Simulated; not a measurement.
`CCSC=O` + `[OH][Ti]([F])([F])[SeH]` → `C[O][Ti]([F])([F])[SeH]` + `CSC=O`  (substitution at a C–C bond)

Program: an electronic-structure code. Geometries: PBE0-D4/def2-TZVP. ΔE: electronic, gas phase. CCSD(T)/CBS adds triple-zeta CCSD(T) − MP2 to the extrapolated MP2 energy (def2 sets, frozen cores). Functionals use def2-TZVPP. For Se, Ti outer-core shells are correlated without core-valence functions, which leaves a few kJ/mol of doubt a bond. Scalar relativity is left out up to krypton. One conformer a species, not always the lowest.

```json
{"level": "B2PLYP", "ΔE (kcal/mol)": "7.4"}
{"level": "r2SCAN", "ΔE (kcal/mol)": "8.8"}
```

What does CCSD(T)/CBS give? (An estimate is asked.)

The program gave: +9.4 kcal/mol. The listed levels differ from it by -2.0, -0.6 kcal/mol.

Largest T1 diagnostic among the species: 0.023, so the coupled-cluster value is less sure than usual.

In def2-TZVPP, CCSD(T) changes the Hartree–Fock value by +2.1 kcal/mol (the triples alone add −0.2 kcal/mol) and MP2 changes it by +2.9 kcal/mol. The D4 term adds +0.7 kcal/mol with B3LYP and +0.4 kcal/mol with PBE0; it sums over pairs of atoms, weighted by their polarisabilities, and B3LYP, whose exchange is more repulsive, gets the larger term.

B3LYP here is the variant with VWN-RPA as its local correlation; programs differ in this.

CCSD(T)/CBS has its own doubt, a few kJ/mol and more with outer-core shells, so smaller differences from it don't rank the levels.

Wall-clock times of runs on species here (7 to 11 atoms): PBE0-D4/def2-TZVPP single point (4 runs), 1.9 to 6 s each on 2 to 4 threads, plus one NVIDIA H100 GPU for one of the runs; PBE0-D4/def2-TZVP vibrational analysis (2 runs), 93 s to 2 min each on 2 to 4 threads. They ran on various AMD EPYC and Arm Neoverse processors. The hosts and some GPUs were shared with other jobs. The program was a development build.
